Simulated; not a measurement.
The same path of CH₂BNO₂ (7 atoms, charge 0, multiplicity 1) was run twice with different band settings. Lost on the way: N3–H6. Made: O5–H6.

Level of theory: UKS B3LYP-D4/def2-SVP.

Relaxed end points:

```xyz
7
Properties=species:S:1:pos:R:3
O -0.130 -2.292 0.744
C -0.105 -1.172 0.325
N 0.591 0.027 0.645
B -0.309 0.144 -0.434
O -0.813 0.985 -1.345
H 1.287 0.356 1.316
H -0.459 1.884 -1.296
```

```xyz
7
Properties=species:S:1:pos:R:3
O -0.580 -2.658 0.564
C -0.182 -1.547 0.404
N 0.702 -0.606 0.882
B -0.028 -0.143 -0.164
O 0.154 1.293 -0.683
H 0.638 1.852 -0.031
H -0.643 1.741 -1.018
```

Common settings: spring 5.0 eV/Å²; optimiser quadratic models (default); start path through a guess of the saddle point; force threshold 0.05 eV/Å; iteration limit 60; end points relaxed.

| run | movable images | climbing image |
| --- | --- | --- |
| 1 | 7 | yes |
| 2 | 2 | no |

**Question.** What does each run give, and how far can it be trusted?

**Answer.** Run 1: converged after 24 iterations, highest image 3.609 eV above the first end. The profile has 2 maxima (images 1, 6) with wells between them (image 2): this band takes more than one step, which may be the mechanism or a detour left from its start path. Neighbouring images differ by up to 1.6 eV, so the band resolves the path poorly. A vibrational analysis at the climbing image gives one clearly imaginary mode, 1621i cm⁻¹: a first-order saddle point.
Run 2: converged after 20 iterations, highest image 3.596 eV above the first end. Neighbouring images differ by up to 3.1 eV, so the band resolves the path poorly. No image climbed, so the highest image needn't sit at the top of the path. So few images can step over the top or miss a turn of the path.
The orbitals stay closed-shell, which can raise the energy where a bond breaks towards radicals; this wasn't checked here.

Wall-clock times: B3LYP-D4/def2-SVP relaxation (2 runs, 7 atoms), 25 to 26 s each; B3LYP-D4/def2-SVP vibrational analysis, 50 s; B3LYP-D4/def2-SVP path search (2 runs, 7 atoms), 83 s to 5.5 min each. They ran on 2 threads of AMD EPYC 7R43 (Zen 3). Launch command: `dft run input.yaml --threads 2 --pin off --max-ram 3072MiB --backend cpu --events-out ev --progress --plain --runs-dir out`. The times give a sense of scale, and aren't a controlled comparison. The hosts were shared, and the program was a development build.
